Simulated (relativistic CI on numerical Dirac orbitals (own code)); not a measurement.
# What each ingredient does to the levels of Mt¹⁰⁸⁺

Base calculation: Dirac-Coulomb-Breit CI, KLI orbitals optimised for each configuration, model QED.

CI space: 1s, 2s, 2p, 3s, 3p, 3d, 4s, 4p, 4d, 4f, 5s, 5p, 5d, 5f, 5g, 6s, 6p, 6d. Levels of other configurations are missing.

Variants: (1) QED terms removed; (2) non-relativistic limit. Shifts of the energy above 1s 2S_1/2, in eV, for the lowest level and the first level of each name with at least 55 % of one term (blank where a level changes its place among those of its configuration and J or its character, or is not in the variant):

```csv
Level,Base,Δ(1),Δ(2)
1s 2S_1/2,0,0,0
2p 2P°_1/2,146610,+447,-25406
2s 2S_1/2,146899,+380,-25691
2p 2P°_3/2,157477,+456,-36273
3p 2P°_1/2,177372,+473,-33716
3s 2S_1/2,177456,+453,-33799
3d 2D_3/2,180605,+481,-36949
3p 2P°_3/2,180612,+474,-36956
3d 2D_5/2,181315,+480,-37660
4p 2P°_1/2,187618,+478,-36105
4s 2S_1/2,187652,+470,-36139
4d 2D_3/2,188954,+481,-37440
4p 2P°_3/2,188957,+478,-37443
4f 2F°_5/2,189257,+482,-37743
4d 2D_5/2,189258,+481,-37744
4f 2F°_7/2,189397,+481,-37884
5p 2P°_1/2,192155,+480,-37004
5s 2S_1/2,192172,+476,-37021
5d 2D_3/2,192825,+481,-37674
5p 2P°_3/2,192826,+480,-37676
5f 2F°_5/2,192980,+482,-37829
5d 2D_5/2,192981,+481,-37830
```

Run times: 3 timed runs behind this needed 0.19 to 1.4 s of wall time each, on one thread (processor not recorded).
